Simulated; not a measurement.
BeF$_{2}$, charge -1, doublet, at a GFN2-xTB geometry of the parent state, triplet BeF$_{2}$, which is strongly bent, unlike the linear singlet ground state (such geometries of metal compounds can be far from the true shape) (a state made from the parent by changing its charge; the spin is typed, not shown lowest) (a gas-phase anion, which may not be bound at this level).

The program was given this input:
Input:
```yaml
crystal:
  periodic: [false, false, false]
  atoms:
    - {symbol: Be, position_ang: [-0.33931682, 0.41164761, -0.78551009]}
    - {symbol: F, position_ang: [1.03583286, -0.10883487, -0.24941508]}
    - {symbol: F, position_ang: [-0.88502539, -0.07411962, 0.59853068]}
basis:
  gaussian:
    orbitals: 6-31G
hamiltonian:
  xc: cam_b3lyp
total_charge: -1
magnetization: {spin_polarized: true, initial_magnetization: 1}
```

Problem. What does this run give for the number of basis functions, <S^2>, total energy?

Solution. 
| Quantity | Result |
|---|---|
| number of basis functions | 27 |
| <S^2> | 0.751 |
| total energy | -214.4224 Eh |

A gas-phase anion may not be bound at this level; its values then depend on the basis.
